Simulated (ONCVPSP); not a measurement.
# PBEsol ONCV dataset for Er, scalar-relativistic all-electron reference.

ONCVPSP 4.0.1 input, shortened (lines: element, Z, core and valence counts, functional; n l f; lmax; l rc ep ncon nbas qcut; lloc lpopt rc5 dvloc0; l nproj debl; icmod fcfact rcfact), PBEsol, scalar-relativistic:

```
  Er 68.00    9    5  -116133      upf
    1    0    2.00
    2    0    2.00
    2    1    6.00
    3    0    2.00
    3    1    6.00
    3    2   10.00
    4    0    2.00
    4    1    6.00
    4    2   10.00
    4    3   11.00
    5    0    2.00
    5    1    6.00
    5    2    1.00
    6    0    2.00
    3
    0    1.85    0.00    4    9    8.50
    1    1.85    0.00    4    9    5.80
    2    3.10    0.00    4    8    4.10
    3    0.95    0.00    3    8   18.40
    4    5    0.70    0.00
    0    2    1.50
    1    1    2.40
    2    1    3.90
    3    1    3.70
    3    3.75    1.10
```

All-electron outer shells of the reference configuration (PBEsol, scalar-relativistic, ld1.x):

```csv
shell,level (eV),outermost node (bohr),outermost maximum (bohr)
4d,-172.49,0.25,0.51
5s,-56.05,0.60,1.10
5p,-29.77,0.65,1.26
4f,-9.51,–,0.51
6s,-4.43,1.49,3.18
5d,-2.11,0.73,1.88
```

What the tests gave:

```
Cutoffs needed             : 139 Ha and 152 Ha (the cutoffs (Ha) at which the residual kinetic energy of the hardest occupied pseudo-wave falls to 1 and 0.1 mHa per electron)
Ghost test                 : ghosts flagged at negative energy: s at -736.3 eV, p at -246.8 eV; GHOST(+) flagged for d at 0.42 eV; a true bound ghost makes a file unfit for plane-wave use
Configuration tests        : 4 of 4 tests not solved or not reliable
rms error of d²Exc/dni dnj : 4.88 mHa without and 3.24 mHa with the model core
```

Generation and tests took about 4.9 s on one core of a shared server CPU.
